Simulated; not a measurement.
# Nudged elastic band run: CH$_{3}$AlFNOSi

The input (input.yaml):

```yaml
crystal:
  periodic: [false, false, false]
  atoms:
    - { symbol: O, position_ang: [0.403194, 0.784376, 2.244827] }
    - { symbol: C, position_ang: [0.21987, 0.36399, 1.067724] }
    - { symbol: "N", position_ang: [1.253914, -0.269106, 0.236812] }
    - { symbol: Al, position_ang: [0.414448, -0.642996, -1.296917] }
    - { symbol: F, position_ang: [1.128556, -1.366612, -2.584756] }
    - { symbol: Si, position_ang: [-1.30248, 0.302078, -0.181909] }
    - { symbol: H, position_ang: [2.206706, -0.364448, 0.685625] }
    - { symbol: H, position_ang: [-2.422811, -0.481396, 0.32947] }
    - { symbol: H, position_ang: [-1.812798, 1.627614, -0.517975] }
basis:
  gaussian: { orbitals: STO-3G }
hamiltonian:
  xc: pbe
neb:
  order_check: false
  images: 5
  f_tol: 0.03
  max_iterations: 58
  final_atoms:
    - { symbol: O, position_ang: [0.90234371, 0.01933207, 2.52036542] }
    - { symbol: C, position_ang: [0.22286383, 0.04031789, 1.47084476] }
    - { symbol: "N", position_ang: [0.69167271, 0.27859764, 0.02378315] }
    - { symbol: Al, position_ang: [-0.0743404, -0.82438391, -1.30266547] }
    - { symbol: F, position_ang: [0.18056525, -2.43521967, -1.08747224] }
    - { symbol: Si, position_ang: [-1.3063334, 0.22254563, 0.40873241] }
    - { symbol: H, position_ang: [1.2819542, 1.1534146, -0.10076512] }
    - { symbol: H, position_ang: [-0.14206044, -0.13304508, -2.6368269] }
    - { symbol: H, position_ang: [-1.66806646, 1.63194083, 0.68690499] }
  initial_path:
    images:
      - { positions_ang: [[0.403194, 0.784376, 2.244827], [0.21987, 0.36399, 1.067724], [1.253914, -0.269106, 0.236812], [0.414448, -0.642996, -1.296917], [1.128556, -1.366612, -2.584756], [-1.30248, 0.302078, -0.181909], [2.206706, -0.364448, 0.685625], [-2.422811, -0.481396, 0.32947], [-1.812798, 1.627614, -0.517975]] }
      - { positions_ang: [[0.46061497, 0.99554751, 2.22226204], [0.25260542, 0.45821254, 1.12173144], [1.21482268, -0.29321912, 0.34253514], [0.37583324, -0.57820064, -1.24026928], [0.86175099, -1.39060103, -2.6037737], [-1.27719556, 0.27239376, -0.02452648], [2.18390411, -0.48284234, 0.72490953], [-2.11195562, -0.57807373, -0.18623972], [-1.87178124, 1.55028304, -0.37372798]] }
      - { positions_ang: [[0.51803594, 1.20671901, 2.19969708], [0.28534085, 0.55243508, 1.17573887], [1.17573135, -0.31733223, 0.44825828], [0.33721847, -0.51340528, -1.18362156], [0.59494599, -1.41459006, -2.62279139], [-1.25191111, 0.24270953, 0.13285605], [2.16110222, -0.60123667, 0.76419407], [-1.80110025, -0.67475146, -0.70194945], [-1.93076447, 1.47295208, -0.22948096]] }
      - { positions_ang: [[0.57545692, 1.41789052, 2.17713213], [0.31807627, 0.64665763, 1.22974631], [1.13664003, -0.34144535, 0.55398143], [0.29860371, -0.44860991, -1.12697385], [0.32814098, -1.43857909, -2.64180909], [-1.22662667, 0.21302529, 0.29023857], [2.13830034, -0.71963101, 0.8034786], [-1.49024487, -0.77142919, -1.21765917], [-1.98974771, 1.39562112, -0.08523393]] }
      - { positions_ang: [[0.68441918, 0.95170437, 2.29154323], [0.28633879, 0.44454438, 1.31011246], [0.98831759, -0.13476435, 0.37724867], [0.17428901, -0.57386791, -1.18553772], [0.27894907, -1.77079261, -2.1236968], [-1.25319558, 0.21619874, 0.32973652], [1.85285162, -0.09528247, 0.50206403], [-1.04085006, -0.55863449, -1.69071508], [-1.88252062, 1.47439436, 0.17214571]] }
      - { positions_ang: [[0.79338144, 0.48551822, 2.40595432], [0.25460131, 0.24243113, 1.39047861], [0.83999515, 0.07191664, 0.20051591], [0.0499743, -0.69912591, -1.24410159], [0.22975716, -2.10300614, -1.60558452], [-1.27976449, 0.21937219, 0.36923446], [1.56740291, 0.52906606, 0.20064945], [-0.59145525, -0.34583979, -2.16377099], [-1.77529354, 1.5531676, 0.42952535]] }
      - { positions_ang: [[0.90234371, 0.01933207, 2.52036542], [0.22286383, 0.04031789, 1.47084476], [0.69167271, 0.27859764, 0.02378315], [-0.0743404, -0.82438391, -1.30266547], [0.18056525, -2.43521967, -1.08747224], [-1.3063334, 0.22254563, 0.40873241], [1.2819542, 1.1534146, -0.10076512], [-0.14206044, -0.13304508, -2.6368269], [-1.66806646, 1.63194083, 0.68690499]] }
```

Launched with:

```bash
$ dft run input.yaml --threads 1 --pin off --max-ram 2048MiB --backend cpu --events-out ev --progress --plain --runs-dir out
```

Output, in part (warnings, iteration lines, the closing report on the highest movable image, with atoms numbered from 0):

```
NEB end point (image 0): max|allowed force component| = 1.193e-2 eV/Å (the criterion of neb.relax_end_points is 1.000e-2)
NEB end point (image 6): max|allowed force component| = 1.089e-2 eV/Å (the criterion of neb.relax_end_points is 1.000e-2)
NEB iter   1: max|band force component| = 1.517e1 eV/Å  barrier→ = 8.5885 eV  barrier← = 7.3287 eV  Δτ_max = 0.2000 Å  (201 SCF iters)
NEB iter   2: max|band force component| = 4.302e0 eV/Å  barrier→ = 4.5179 eV  barrier← = 3.2581 eV  Δτ_max = 0.2000 Å  (176 SCF iters)
NEB iter   3: max|band force component| = 2.296e0 eV/Å  barrier→ = 3.1126 eV  barrier← = 1.8528 eV  Δτ_max = 0.2000 Å  (170 SCF iters)
NEB iter   4: max|band force component| = 2.363e0 eV/Å  barrier→ = 2.6510 eV  barrier← = 1.3912 eV  Δτ_max = 0.2000 Å  (168 SCF iters)
NEB iter   5: max|band force component| = 1.989e0 eV/Å  barrier→ = 2.4699 eV  barrier← = 1.2101 eV  Δτ_max = 0.2000 Å  (165 SCF iters)
NEB iter   6: max|band force component| = 1.867e0 eV/Å  barrier→ = 2.4998 eV  barrier← = 1.2400 eV  Δτ_max = 0.1964 Å  (162 SCF iters)
NEB iter   7: max|band force component| = 1.469e0 eV/Å  barrier→ = 2.3584 eV  barrier← = 1.0986 eV  Δτ_max = 0.2000 Å  (159 SCF iters)
NEB iter   8: max|band force component| = 2.039e0 eV/Å  barrier→ = 2.3226 eV  barrier← = 1.0629 eV  Δτ_max = 0.1016 Å  (156 SCF iters)
NEB iter   9: max|band force component| = 1.718e0 eV/Å  barrier→ = 2.2731 eV  barrier← = 1.0133 eV  Δτ_max = 0.0992 Å  (152 SCF iters)
NEB iter  10: max|band force component| = 5.512e-1 eV/Å  barrier→ = 2.2635 eV  barrier← = 1.0037 eV  Δτ_max = 0.2000 Å  (145 SCF iters)
NEB iter  11: max|band force component| = 1.344e0 eV/Å  barrier→ = 2.2851 eV  barrier← = 1.0253 eV  Δτ_max = 0.0997 Å  (171 SCF iters)
NEB iter  12: max|band force component| = 4.265e-1 eV/Å  barrier→ = 2.2771 eV  barrier← = 1.0173 eV  CI = image 4  Δτ_max = 0.1963 Å  (149 SCF iters)
NEB iter  13: max|band force component| = 1.320e0 eV/Å  barrier→ = 2.2830 eV  barrier← = 1.0232 eV  CI = image 4  Δτ_max = 0.1028 Å  (156 SCF iters)
NEB iter  14: max|band force component| = 8.924e-1 eV/Å  barrier→ = 2.2835 eV  barrier← = 1.0237 eV  CI = image 4  Δτ_max = 0.0982 Å  (151 SCF iters)
NEB iter  15: max|band force component| = 1.186e0 eV/Å  barrier→ = 2.2788 eV  barrier← = 1.0190 eV  CI = image 4  Δτ_max = 0.0975 Å  (148 SCF iters)
NEB iter  16: max|band force component| = 1.337e0 eV/Å  barrier→ = 2.2789 eV  barrier← = 1.0191 eV  CI = image 4  Δτ_max = 0.2000 Å  (150 SCF iters)
NEB iter  17: max|band force component| = 1.635e0 eV/Å  barrier→ = 2.2786 eV  barrier← = 1.0188 eV  CI = image 4  Δτ_max = 0.1979 Å  (148 SCF iters)
NEB iter  18: max|band force component| = 1.082e0 eV/Å  barrier→ = 2.2784 eV  barrier← = 1.0186 eV  CI = image 4  Δτ_max = 0.1942 Å  (149 SCF iters)
NEB iter  19: max|band force component| = 4.647e-1 eV/Å  barrier→ = 2.2783 eV  barrier← = 1.0185 eV  CI = image 4  Δτ_max = 0.1922 Å  (150 SCF iters)
NEB iter  20: max|band force component| = 5.942e-1 eV/Å  barrier→ = 2.2782 eV  barrier← = 1.0184 eV  CI = image 4  Δτ_max = 0.0992 Å  (147 SCF iters)
NEB iter  21: max|band force component| = 4.736e-1 eV/Å  barrier→ = 2.2781 eV  barrier← = 1.0183 eV  CI = image 4  Δτ_max = 0.1008 Å  (140 SCF iters)
NEB iter  22: max|band force component| = 4.045e-1 eV/Å  barrier→ = 2.2779 eV  barrier← = 1.0181 eV  CI = image 4  Δτ_max = 0.1027 Å  (142 SCF iters)
NEB iter  23: max|band force component| = 3.289e-1 eV/Å  barrier→ = 2.2778 eV  barrier← = 1.0180 eV  CI = image 4  Δτ_max = 0.1027 Å  (140 SCF iters)
NEB iter  24: max|band force component| = 2.639e-1 eV/Å  barrier→ = 2.2777 eV  barrier← = 1.0179 eV  CI = image 4  Δτ_max = 0.0938 Å  (134 SCF iters)
NEB iter  25: max|band force component| = 3.094e-1 eV/Å  barrier→ = 2.2777 eV  barrier← = 1.0179 eV  CI = image 4  Δτ_max = 0.0457 Å  (137 SCF iters)
NEB iter  26: max|band force component| = 2.000e-1 eV/Å  barrier→ = 2.2775 eV  barrier← = 1.0177 eV  CI = image 4  Δτ_max = 0.0458 Å  (145 SCF iters)
NEB iter  27: max|band force component| = 2.550e-1 eV/Å  barrier→ = 2.2775 eV  barrier← = 1.0177 eV  CI = image 4  Δτ_max = 0.0458 Å  (140 SCF iters)
NEB iter  28: max|band force component| = 3.206e-1 eV/Å  barrier→ = 2.2775 eV  barrier← = 1.0177 eV  CI = image 4  Δτ_max = 0.0912 Å  (139 SCF iters)
NEB iter  29: max|band force component| = 4.855e-1 eV/Å  barrier→ = 2.2774 eV  barrier← = 1.0176 eV  CI = image 4  Δτ_max = 0.0913 Å  (135 SCF iters)
NEB iter  30: max|band force component| = 7.192e-1 eV/Å  barrier→ = 2.2773 eV  barrier← = 1.0175 eV  CI = image 4  Δτ_max = 0.0911 Å  (137 SCF iters)
NEB iter  31: max|band force component| = 8.281e-1 eV/Å  barrier→ = 2.2773 eV  barrier← = 1.0175 eV  CI = image 4  Δτ_max = 0.1810 Å  (137 SCF iters)
NEB iter  32: max|band force component| = 9.676e-1 eV/Å  barrier→ = 2.2772 eV  barrier← = 1.0174 eV  CI = image 4  Δτ_max = 0.1808 Å  (135 SCF iters)
NEB iter  33: max|band force component| = 9.002e-1 eV/Å  barrier→ = 2.2771 eV  barrier← = 1.0173 eV  CI = image 4  Δτ_max = 0.1794 Å  (135 SCF iters)
NEB iter  34: max|band force component| = 6.500e-1 eV/Å  barrier→ = 2.2771 eV  barrier← = 1.0173 eV  CI = image 4  Δτ_max = 0.1646 Å  (136 SCF iters)
NEB iter  35: max|band force component| = 4.820e-1 eV/Å  barrier→ = 2.2769 eV  barrier← = 1.0171 eV  CI = image 4  Δτ_max = 0.0213 Å  (145 SCF iters)
NEB iter  36: max|band force component| = 2.178e-1 eV/Å  barrier→ = 2.2771 eV  barrier← = 1.0173 eV  CI = image 4  Δτ_max = 0.0355 Å  (139 SCF iters)
NEB iter  37: max|band force component| = 1.200e-1 eV/Å  barrier→ = 2.2769 eV  barrier← = 1.0171 eV  CI = image 4  Δτ_max = 0.0258 Å  (145 SCF iters)
NEB iter  38: max|band force component| = 1.492e-1 eV/Å  barrier→ = 2.2770 eV  barrier← = 1.0172 eV  CI = image 4  Δτ_max = 0.0129 Å  (147 SCF iters)
NEB iter  39: max|band force component| = 6.715e-2 eV/Å  barrier→ = 2.2770 eV  barrier← = 1.0172 eV  CI = image 4  Δτ_max = 0.0053 Å  (132 SCF iters)
NEB iter  40: max|band force component| = 1.662e-2 eV/Å  barrier→ = 2.2769 eV  barrier← = 1.0171 eV  CI = image 4  Δτ_max = 0.0000 Å  (327 SCF iters)
Total energy: -21526.68568091 eV, -791.0911074619 hartree
Atom 0 at     0.673349     1.239478     2.101197 Å, force     0.001635    -0.002650    -0.005193 eV/Å
Atom 1 at     0.269809     0.523271     1.127821 Å, force    -0.002891     0.008262     0.011902 eV/Å
Atom 2 at     1.097361    -0.242728     0.234429 Å, force    -0.001497    -0.006105     0.000074 eV/Å
Atom 3 at     0.053436    -0.808777    -1.153698 Å, force    -0.002131    -0.001499    -0.000899 eV/Å
Atom 4 at     0.259135    -2.282890    -1.852190 Å, force    -0.001040    -0.000294    -0.000460 eV/Å
Atom 5 at    -1.502045     0.038115     0.424712 Å, force     0.006236    -0.002202    -0.003366 eV/Å
Atom 6 at     2.139698    -0.133999     0.366205 Å, force     0.000233     0.003099    -0.000914 eV/Å
Atom 7 at    -0.573487     0.369071    -1.925997 Å, force     0.000496     0.002145    -0.000054 eV/Å
Atom 8 at    -2.328657     1.251959     0.660421 Å, force    -0.001041    -0.000757    -0.001089 eV/Å
Dipole moment:    -0.245772    -0.269883    -0.354350 e Å
```

It converged. The profile has 2 maxima (images 1, 4) with wells between them (image 3): this band takes more than one step, which may be the mechanism or a detour left from its start path. Neighbouring images differ by up to 1.8 eV, so the band resolves the path poorly. A vibrational analysis at the climbing image gives one clearly imaginary mode, 393i cm⁻¹: a first-order saddle point. The orbitals stay closed-shell, which can raise the energy where a bond breaks towards radicals; this wasn't checked here. Limits of this set-up: minimal basis.

Final band (atoms are numbered from 1 in the order of the input):

| image | path coordinate (Å) | energy (eV) | Si6–H8 (Å) | N3–Si6 (Å) | Al4–H8 (Å) |
| --- | --- | --- | --- | --- | --- |
| 0 | 0.00 | 0.00 | 1.46 | 2.65 | 3.27 |
| 1 | 1.62 | 1.76 | 1.46 | 2.73 | 2.99 |
| 2 | 3.24 | 1.48 | 1.45 | 2.71 | 3.01 |
| 3 | 4.86 | 0.48 | 1.48 | 2.58 | 2.70 |
| 4 | 6.48 | 2.28 | 2.55 | 2.62 | 1.54 |
| 5 | 7.91 | 1.70 | 3.12 | 2.30 | 1.51 |
| 6 | 9.34 | 1.26 | 3.28 | 2.04 | 1.50 |

Time of the run: 6.6 min on 1 thread of Arm Neoverse V2, with other jobs on the host, peak memory 0.094 GiB.
